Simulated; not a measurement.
Input (HF/def2-TZVP):

Input:
```yaml
crystal:
  periodic: [false, false, false]
  atoms:
    - {symbol: Mo, position_ang: [-0.00000000, -0.00000000, -0.66215905]}
    - {symbol: Cl, position_ang: [0.00000000, 0.00000000, 1.63592236]}
basis:
  gaussian:
    orbitals: def2-TZVP
hamiltonian:
  xc: {name: HF}
magnetization: {spin_polarized: true, initial_magnetization: 5}
relax: {f_tol: 0.003, max_steps: 100}
```

Output:

```
Functional definition: HF
integrals: 0.02 GiB planned
627 factors; integrals over basis functions are off by at most 3.5e-4 eV
mean field: 0.17 GiB planned
mean field evaluation 1: about -14342.1808 eV, gradient 1.1e1 eV
mean field evaluation 2: about -14342.1823 eV, gradient 1.1e1 eV
mean field evaluation 4: about -14343.7797 eV, gradient 2.4e0 eV
mean field evaluation 8: about -14343.9353 eV, gradient 2.5e-1 eV
mean field evaluation 16: about -14341.4740 eV, gradient 9.6e0 eV
mean field evaluation 32: about -14343.9292 eV, gradient 1.3e0 eV
mean field evaluation 64: about -14342.7416 eV, gradient 3.1e-1 eV
mean field -14343.94538483 eV, -527.1302702170 hartree, gradient 2.3e-5 eV, S^2 8.772434; 0 other end points of the search recorded, 0 dependent functions left out
the calculation of the forces begins
reference -14343.94538483 eV, -527.1302702170 hartree; 18, 13 occupied and 59, 64 virtual orbitals, 627 factors
relax step   1: F+E_penalty+E_count = -14343.94538483 eV  Δ(F+E_penalty+E_count) = +0.000e0 eV  max|allowed force component| = 1.042e0 eV/Å  Δτ_max = 0.0000 Å  (110 SCF iters, accepted)
these checks for a lower state are left out or cut short: starts, cluster_reference, orbital_swaps, neighbouring_geometries, increment
integrals: 0.02 GiB planned
627 factors; integrals over basis functions are off by at most 3.8e-4 eV
mean field: 0.17 GiB planned
mean field -14343.98498277 eV, -527.1317254145 hartree, gradient 1.4e-5 eV, S^2 8.773535; 0 other end points of the search recorded, 0 dependent functions left out
the calculation of the forces begins
reference -14343.98498277 eV, -527.1317254145 hartree; 18, 13 occupied and 59, 64 virtual orbitals, 627 factors
relax step   2: F+E_penalty+E_count = -14343.98498277 eV  Δ(F+E_penalty+E_count) = -3.960e-2 eV  max|allowed force component| = 3.141e-2 eV/Å  Δτ_max = 0.0390 Å  (42 SCF iters, accepted)
these checks for a lower state are left out or cut short: starts, cluster_reference, orbital_swaps, neighbouring_geometries, increment
integrals: 0.02 GiB planned
627 factors; integrals over basis functions are off by at most 3.8e-4 eV
mean field: 0.17 GiB planned
mean field evaluation 96: about -14343.9850 eV, gradient 1.3e-5 eV
mean field -14343.98502846 eV, -527.1317270937 hartree, gradient 1.3e-5 eV, S^2 8.773580; 0 other end points of the search recorded, 0 dependent functions left out
the calculation of the forces begins
reference -14343.98502846 eV, -527.1317270937 hartree; 18, 13 occupied and 59, 64 virtual orbitals, 627 factors
relax step   3: F+E_penalty+E_count = -14343.98502846 eV  Δ(F+E_penalty+E_count) = -4.569e-5 eV  max|allowed force component| = 1.059e-3 eV/Å  Δτ_max = 0.0014 Å  (35 SCF iters, accepted)
integrals: 0.02 GiB planned
627 factors; integrals over basis functions are off by at most 3.8e-4 eV
mean field: 0.17 GiB planned
mean field evaluation 128: about -14343.6242 eV, gradient 1.2e0 eV
mean field evaluation 160: about -14342.6575 eV, gradient 1.8e-1 eV
mean field evaluation 192: about -14343.1141 eV, gradient 1.6e0 eV
mean field -14343.98502846 eV, -527.1317270937 hartree, gradient 1.3e-5 eV, S^2 8.773580; 1 other end points of the search recorded, 0 dependent functions left out
the calculation of the forces begins
reference -14343.98502846 eV, -527.1317270937 hartree; 18, 13 occupied and 59, 64 virtual orbitals, 627 factors
Total energy: -14343.98502846 eV, -527.1317270937 hartree
Atom 0 at     0.000000    -0.000000    -0.702562 Å, force     0.000000     0.000000    -0.001059 eV/Å
Atom 1 at    -0.000000     0.000000     1.676326 Å, force    -0.000000    -0.000000     0.001059 eV/Å
Dipole moment:    -0.000000    -0.000000    -1.320440 e Å
```

The spin state was set by rule; other spins were not relaxed.
